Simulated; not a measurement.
The gradient vanishes at this geometry of H7NSi3 (drawn as N1[SiH2][SiH2][SiH2]1).

```xyz
11

N      0.4724     0.7452     0.9842
Si     0.3699     1.2328    -0.6845
Si    -0.5520    -0.8754    -1.1552
Si    -0.1445    -0.8740     1.1578
H      0.8325     1.3142     1.7354
H     -0.4993     2.4254    -0.9031
H      1.6939     1.5543    -1.2922
H     -1.9709    -0.9139    -1.5955
H      0.2607    -1.8011    -1.9868
H      0.8647    -1.8419     1.6778
H     -1.3274    -0.9658     2.0623
```
Charge 0, spin multiplicity 1.

### Question
Is this stationary point a minimum or a saddle point for PBE0/def2-TZVP, restricted? Give the evidence from the Hessian.

### Answer
Minimum. Vibrational wavenumbers (cm⁻¹): 86, 324, 347, 389, 400, 459 (the lowest ones).
